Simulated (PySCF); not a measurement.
**How methods differ on the excitation energy of At**

At [Xe] 4f14 5d10 6s2 6p5 (2P) → At [Xe] 4f14 5d10 6s2 6p4 7s1 (4P), as a difference of total energies. All numbers are calculated (PySCF 2.14, a scalar-relativistic core potential, in aug-cc-pwCVDZ-PP with ECP60MDF). Correlated levels: valence and next inner shell: nothing frozen outside the core potential. The calculations carry no spin-orbit coupling.

```
                                method  excitation energy (eV)
                                   UHF                   5.840
    MP2 (valence and next inner shell)                   6.015
SCS-MP2 (valence and next inner shell)                   6.081
   CCSD (valence and next inner shell)                   5.996
CCSD(T) (valence and next inner shell)                   5.997
```

Question: How much does correlation contribute at CCSD(T) (valence and next inner shell)?

Answer: 5.997 − (5.840) = 0.157 eV, measured against UHF.

Spin-orbit coupling is strong in these open shells (close to jj coupling). The scalar numbers leave it out and a first-order estimate fails, so it can dominate the gap to the real levels.

The promoted electron is Rydberg-like, and one or two diffuse shells describe it only roughly, which tends to raise the upper state.
